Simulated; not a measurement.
`Sc1ccc(-c2ccc(-c3ccc(-c4ccc(-c5ccc(-c6ccc(S)s6)s5)s4)s3)s2)s1` with charge +1. Charge 1, multiplicity 2. Geometry PBE-D4/def2-SVP, that of the neutral singlet; atoms count from 1.

Cartesian coordinates in Å:
```
S 0.407 -6.630 10.528
C 0.077 -6.184 8.856
C -0.349 -7.025 7.837
C -0.413 -6.383 6.573
C -0.039 -5.038 6.610
C -0.015 -4.071 5.540
C 0.317 -2.715 5.582
C 0.229 -2.073 4.326
C -0.171 -2.923 3.291
C -0.363 -2.628 1.896
C -0.776 -3.471 0.859
C -0.846 -2.831 -0.397
C -0.490 -1.479 -0.356
C -0.446 -0.532 -1.439
C -0.819 -0.720 -2.774
C -0.642 0.430 -3.575
C -0.131 1.528 -2.877
C 0.175 2.851 -3.351
C 0.606 3.970 -2.633
C 0.801 5.117 -3.435
C 0.528 4.903 -4.788
C 0.625 5.842 -5.881
C 1.241 7.096 -5.887
C 1.107 7.785 -7.120
C 0.399 7.068 -8.076
S 0.142 7.515 -9.760
S -0.097 5.512 -7.443
S 0.034 3.244 -5.054
S 0.137 1.103 -1.197
S -0.067 -1.014 1.280
S -0.439 -4.543 3.906
S 0.436 -4.586 8.236
H -0.536 -5.833 11.118
H -0.618 -8.074 8.017
H -0.745 -6.878 5.649
H 0.615 -2.209 6.510
H 0.451 -1.009 4.165
H -1.016 -4.531 1.022
H -1.143 -3.338 -1.325
H -1.217 -1.671 -3.151
H -0.887 0.474 -4.646
H 0.759 3.950 -1.545
H 1.115 6.093 -3.042
H 1.774 7.498 -5.015
H 1.513 8.785 -7.322
H -1.222 7.621 -9.714
```

Single mean-field runs in def2-SVP are fitted with def2-universal-jkfit.

(1) Estimate the Mulliken populations of the heavy atoms from the PBE0/def2-SVP orbitals of the program.

(2) Where does the spin sit?

(3) And the Mayer bond orders between heavy atoms (over 0.3)?

Results:

(1) 
```tsv
atom	charge (e)	spin (α − β)
S1	0.05	0.01
C2	-0.23	0.09
C3	0.05	-0.03
C4	0.00	0.08
C5	-0.12	-0.03
C6	-0.05	0.12
C7	-0.01	-0.01
C8	0.00	0.09
C9	-0.08	0.01
C10	-0.06	0.11
C11	-0.01	0.01
C12	0.01	0.07
C13	-0.07	0.06
C14	-0.07	0.06
C15	0.01	0.07
C16	-0.01	0.01
C17	-0.06	0.11
C18	-0.08	0.01
C19	0.00	0.08
C20	0.00	-0.01
C21	-0.06	0.12
C22	-0.12	-0.03
C23	0.02	0.08
C24	0.05	-0.04
C25	-0.23	0.09
S26	0.05	0.01
S27	0.19	-0.01
S28	0.18	-0.02
S29	0.17	-0.03
S30	0.17	-0.04
S31	0.17	-0.03
S32	0.19	0.00
```
Mulliken values depend strongly on the basis.

(2) Summed by element: S -0.12, C 1.13, H -0.01, of 1 unpaired in all. Largest on single atoms: C6 0.12, C21 0.12, C17 0.11.

(3) S1–C2 1.09 (1.76 Å); C2–C3 1.48 (1.39 Å); C2–S32 1.14 (1.75 Å); C3–C4 1.33 (1.42 Å); C4–C5 1.43 (1.40 Å); C5–C6 1.22 (1.44 Å); C5–S32 1.13 (1.75 Å); C6–C7 1.40 (1.40 Å); C6–S31 1.14 (1.75 Å); C7–C8 1.37 (1.41 Å); C8–C9 1.39 (1.40 Å); C9–C10 1.26 (1.44 Å); C9–S31 1.11 (1.75 Å); C10–C11 1.37 (1.40 Å); C10–S30 1.12 (1.75 Å); C11–C12 1.39 (1.41 Å); C12–C13 1.38 (1.40 Å); C13–C14 1.24 (1.44 Å); C13–S30 1.11 (1.75 Å); C14–C15 1.39 (1.40 Å); C14–S29 1.11 (1.75 Å); C15–C16 1.39 (1.41 Å); C16–C17 1.37 (1.40 Å); C17–C18 1.26 (1.44 Å); C17–S29 1.12 (1.75 Å); C18–C19 1.39 (1.40 Å); C18–S28 1.11 (1.75 Å); C19–C20 1.37 (1.41 Å); C20–C21 1.42 (1.40 Å); C21–C22 1.18 (1.44 Å); C21–S28 1.14 (1.75 Å); C22–C23 1.45 (1.40 Å); C22–S27 1.13 (1.75 Å); C23–C24 1.32 (1.42 Å); C24–C25 1.49 (1.39 Å); C25–S26 1.09 (1.76 Å); C25–S27 1.13 (1.75 Å).
